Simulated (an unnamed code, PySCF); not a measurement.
Gas-phase reaction R1 → P1, each structure at its B3LYP-D3(BJ)/def2-TZVP stationary point, reached from a drawn start; harmonic modes at that level show minima.
R1, C6H6 (SMILES c1ccccc1) (charge 0, multiplicity 1):
| atom | x (Å) | y (Å) | z (Å) |
|---|---|---|---|
| C | -0.7949 | 1.1404 | 0.0331 |
| C | -1.3845 | -0.1157 | -0.0577 |
| C | -0.5896 | -1.2561 | -0.0908 |
| C | 0.7949 | -1.1404 | -0.0331 |
| C | 1.3845 | 0.1157 | 0.0577 |
| C | 0.5896 | 1.2561 | 0.0908 |
| H | -1.4138 | 2.0283 | 0.0589 |
| H | -2.4624 | -0.2057 | -0.1026 |
| H | -1.0486 | -2.2340 | -0.1615 |
| H | 1.4138 | -2.0283 | -0.0589 |
| H | 2.4624 | 0.2057 | 0.1026 |
| H | 1.0486 | 2.2340 | 0.1615 |
P1, C6H6 (SMILES C12C3C1C1C2C31) (charge 0, multiplicity 1):
```
atom    x (Å)    y (Å)    z (Å)
----  -------  -------  -------
C      0.4609  -0.9747  -0.4587
C      1.1267   0.1812   0.2659
C      0.3687   0.4305  -1.0255
C     -0.9356   0.6725  -0.2133
C     -0.1775   0.4232   1.0781
C     -0.8433  -0.7327   0.3535
H      0.9020  -1.8612  -0.8888
H      2.1703   0.3408   0.4915
H      0.7262   0.8157  -1.9685
H     -1.8061   1.2855  -0.3913
H     -0.3621   0.8106   2.0687
H     -1.6303  -1.3914   0.6884
```

P less R. No zero-point or thermal terms.

Frozen-core correlation throughout. CBS(a, b) extrapolates the correlation energy as X⁻³ and adds the Hartree–Fock energy of set b.

The values were computed with the unnamed code (Gaussian orbitals); PySCF for the D3/D4 terms. All values are computed, each at the level named.

What reaction energy does MP2/CBS(cc-pVTZ, cc-pVQZ) + ΔCCSD(T)/cc-pVTZ give?

115.0 kcal/mol

Give the reaction energy at the level BHLYP-D4/def2-TZVPP.

125.8 kcal/mol

Predict the reaction energy from MP2/CBS(cc-pVTZ, cc-pVQZ).

115.5 kcal/mol

The unnamed code is a quantum-chemistry and plane-wave program.
